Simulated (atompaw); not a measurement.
## Cutoff test, K, PAW (atompaw)

* Element: potassium (K)
* Generator: atompaw 4.2.0.5
* Type: PAW
* Functional: PBE
* Relativity: scalar-relativistic
* Frozen core: [Ne]
* Valence charge: 9
* Reference configuration: 3s2 3p6 4s1 4p0
* Partial waves: 3s (bound); 4s (bound); 3p (bound); 4p (bound, empty); 3d channel at 0.1 Ry; 3d channel at 2.55 Ry
* Local potential: troulliermartins scheme with l = 3 at 0 Ry, radius 1.90 bohr
* Core correction: smooth core density matched at 2.40 bohr
* Augmentation charge: sinc compensation charge, radius 2.60 bohr; PAW radius 2.75 bohr; waves and projectors: bloechl

The pseudo-atom Hamiltonian at the reference potential is diagonalised in spherical Bessel functions j_l(qr) that vanish at 20 bohr, with q² up to the cutoff. All-electron valence levels (Ry): 3s -2.5977, 4s -0.1704, 3p -1.3828, 4p -0.0591.

Task: How do the lowest levels (Ry) of each channel move with the cutoff, and are there ghosts?

Result:

```tsv
cutoff (Ry)	s #1	s #2	p #1	p #2	p #3	d #1	f #1	f #2	Σ f·Δε (mRy)
8	-2.2149	-0.1639	-0.8770	-0.0433	0.0614	0.0179	0.0843	0.2027	3806.6
10	-2.4052	-0.1668	-1.0360	-0.0487	0.0573	0.0170	0.0843	0.2027	2469.0
15	-2.5625	-0.1694	-1.2890	-0.0560	0.0521	0.0151	0.0843	0.2027	634.3
18	-2.5903	-0.1702	-1.3354	-0.0573	0.0513	0.0139	0.0843	0.2027	299.5
25	-2.5948	-0.1704	-1.3778	-0.0586	0.0504	0.0130	0.0843	0.2027	35.5
30	-2.5950	-0.1704	-1.3819	-0.0588	0.0503	0.0127	0.0843	0.2027	10.5
35	-2.5958	-0.1704	-1.3824	-0.0588	0.0503	0.0126	0.0843	0.2027	5.6
45	-2.5972	-0.1704	-1.3825	-0.0588	0.0503	0.0126	0.0843	0.2027	2.3
50	-2.5975	-0.1704	-1.3826	-0.0588	0.0503	0.0126	0.0843	0.2027	1.2
60	-2.5977	-0.1704	-1.3827	-0.0588	0.0503	0.0126	0.0843	0.2027	0.3
70	-2.5977	-0.1704	-1.3828	-0.0588	0.0503	0.0126	0.0843	0.2027	0.1
400	-2.5977	-0.1704	-1.3828	-0.0588	0.0503	0.0126	0.0843	0.2027	0.0
```

Result: no extra level below or beside the all-electron valence levels (s, p, d, f tested); 10 mRy is reached at 35 Ry and 1 mRy at 55 Ry.

Cost: the atompaw run behind this needed 2.9 s on one thread (processor not recorded).
